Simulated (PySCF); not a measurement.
Compound: Pd(PH3)2(C2H4), C2H10P2Pd (singlet state).
Bonds: Pd1–P2, Pd1–P6, Pd1–C10, Pd1–C11, C10–C11. Hydrogens: H3, H4, H5 on P2; H7, H8, H9 on P6; H12, H13 on C10; H14, H15 on C11.

The calculation used PBE0-D3(BJ)/def2-SVP geometry optimisation, gas phase, def2 core potentials past Kr (PySCF).

**Question.** List the bond lengths, angles and torsions at this level.

**Answer.** 
| bond | length (Å) |
| --- | --- |
| Pd1–P2, Pd1–P6 | 2.303 |
| Pd1–C10, Pd1–C11 | 2.150 |
| P2–H3 and 5 like bonds | 1.426 |
| C10–C11 | 1.399 |
| C10–H12 and 3 like bonds | 1.095 |

Bonds in one row agree within 0.01 Å and their mean is given. A selection of angles:
| angle | degrees |
| --- | --- |
| P2–Pd1–P6 | 108.2 |
| P2–Pd1–C10 | 144.3 |
| P2–Pd1–C11 | 106.3 |
| P6–Pd1–C10 | 107.5 |
| P6–Pd1–C11 | 145.4 |
| C10–Pd1–C11 | 38.0 |
| Pd1–P2–H3 | 124.6 |
| Pd1–P2–H4 | 121.5 |
| Pd1–P2–H5 | 118.7 |
| H3–P2–H4 | 94.8 |
| Pd1–P6–H9 | 124.0 |
| Pd1–C10–C11 | 71.2 |
| Pd1–C10–H12 | 109.4 |
| C11–C10–H12 | 120.5 |
| H12–C10–H13 | 115.1 |

Dihedral angles: P2–Pd1–C10–C11 -1° (synperiplanar); P2–Pd1–C11–C10 180° (antiperiplanar). The mirror-image conformer, all signs reversed, is as good.

Pd1 (palladium bonded to 2 C and 2 P) has angles from 38.0° to 145.4°. P2 (phosphorus bonded to Pd and 3 H) has angles from 94.8° to 124.6°. The 5 heavy atoms lie in one plane (0.005 Å rms).

No frequency check.

Time: 2.2 min wall; peak memory 0.56 GiB. Hardware: an Arm Neoverse V2 with one thread, no GPU, on a shared host. This is the geometry optimisation.
